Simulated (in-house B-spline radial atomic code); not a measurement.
Successive ionisation energies of protactinium; each step leads to the configuration of the next row (after the last: [Ar] 3d3). NIST's values go from ground level to ground level; the uncertainty of those that are theory runs from under 0.1 % in few-electron ions to several per cent in heavy many-electron ones. Computed with an all-electron radial atomic-structure program (B-spline basis): non-relativistic Hartree-Fock, average of the configuration, point nuclei.

This level leaves out relativity, spin-orbit splitting included, which matters for heavy ions.

```tsv
ion	configuration	ionisation energy (eV)	tabulated value (eV)	computed minus tabulated (eV)	highest orbital	largest mean radius (bohr)
Pa64+	[Ar] 3d9	7379.5	7341	39	3d	0.16784
Pa65+	[Ar] 3d8	7547.5	7510	38	3d	0.16717
Pa66+	[Ar] 3d7	?	?	?	?	?
Pa67+	[Ar] 3d6	?	?	?	?	?
Pa68+	[Ar] 3d5	8060.3	8040	20	3d	0.16517
Pa69+	[Ar] 3d4	8234.2	8410	-176	3d	0.16452
```

**Question.** Fill in the row of Pa66+.

**Answer.** ionisation energy (eV): 7717.0; tabulated value (eV): 7690; computed minus tabulated (eV): 27; highest orbital: 3d; largest mean radius (bohr): 0.1665.

**Question.** Fill in the row of Pa67+.

**Answer.** ionisation energy (eV): 7887.9; tabulated value (eV): 7870; computed minus tabulated (eV): 18; highest orbital: 3d; largest mean radius (bohr): 0.16583.

Timing: 7 timed runs behind this took 0.03 to 0.05 s of wall time each (median 0.05 s), on one thread (processor not recorded).
